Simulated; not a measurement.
Q: Po LXXI, configuration [Ne] 3s2 3p2. All-electron calculation, scalar-relativistic Kohn-Sham, PBE, spin-unpolarised, spherical densities, point nucleus. Program: a radial shooting solver on a logarithmic mesh with Libxc functionals. Some entries of the table are withheld. Estimate them.

orbital,occ.,eigenvalue (hartree),<r> (bohr)
1s,2,-3658.645,(1)
2s,2,-839.0428,0.06464
2p,6,-749.2357,0.05882
3s,2,(2),0.1565
3p,2,-313.0382,0.1556
3d,0,-293.4013,0.1378
4s,0,-180.8394,(3)

A: 
(1) 1s <r> (bohr): 0.01552
(2) 3s eigenvalue (hartree): -339.1837
(3) 4s <r> (bohr): 0.2915

The calculation behind this took 0.07 s of wall time on one thread (processor not recorded).
